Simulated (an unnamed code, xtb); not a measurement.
# Ranking isomers of C7H5FO

4 gas-phase structures of C7H5FO, from a drawn sample of its isomers (lower ones may exist). Each was relaxed with GFN2-xTB:

A. `C#Cc1cc(F)c(C)o1`, a singlet
B. `O=C1C=CC=CC(F)=C1`, a singlet
C. `O=C(F)c1ccccc1`, a singlet
D. `C=C1C(F)=CC=C1C=O`, a singlet

Problem. Estimate their order in r2SCAN-D4/def2-SVP energy at these geometries, lowest first.

Solution. Calculated order at r2SCAN-D4/def2-SVP: C (0.0), B (41.1), D (52.8), A (77.0) kcal/mol.

Energies above the lowest of each column, in kcal/mol; the last columns are at PBE0-D3(BJ)/def2-SVP geometries and were run for some of them only (a dash: not run or not comparable):

```json
{"structure": "C", "GFN2-xTB": "0.0", "HF/STO-3G": "0.0", "r2SCAN-D4/def2-SVP": "0.0", "PBE0-D3(BJ)/def2-SVP": "0.0", "CCSD(T)/def2-SVP + ΔMP2/def2-TZVPP": "0.0"}
{"structure": "B", "GFN2-xTB": "33.4", "HF/STO-3G": "48.8", "r2SCAN-D4/def2-SVP": "41.1", "PBE0-D3(BJ)/def2-SVP": "42.3", "CCSD(T)/def2-SVP + ΔMP2/def2-TZVPP": "41.0"}
{"structure": "D", "GFN2-xTB": "42.6", "HF/STO-3G": "52.9", "r2SCAN-D4/def2-SVP": "52.8", "PBE0-D3(BJ)/def2-SVP": "52.6", "CCSD(T)/def2-SVP + ΔMP2/def2-TZVPP": "50.4"}
{"structure": "A", "GFN2-xTB": "39.0", "HF/STO-3G": "45.1", "r2SCAN-D4/def2-SVP": "77.0", "PBE0-D3(BJ)/def2-SVP": "–", "CCSD(T)/def2-SVP + ΔMP2/def2-TZVPP": "–"}
```

Every level run on C puts it lowest or level with the lowest. Flexible structures stand in one conformer each, not always the lowest. Frequencies (GFN2-xTB) were run for B, C, D alone. ΔMP2 is the change of the MP2 energy from the smaller to the larger basis.

Over these structures GFN2-xTB departs from r2SCAN-D4/def2-SVP by 12.0 kcal/mol on average once a common shift is removed. The r2SCAN-D4/def2-SVP energy: about 2.1 s on a shared host. (unnamed code, xtb 6.7.1.)

Hardware used for the timed runs behind this: 4 threads of Arm Neoverse V1. The machines were shared, and the unnamed code was a development build.
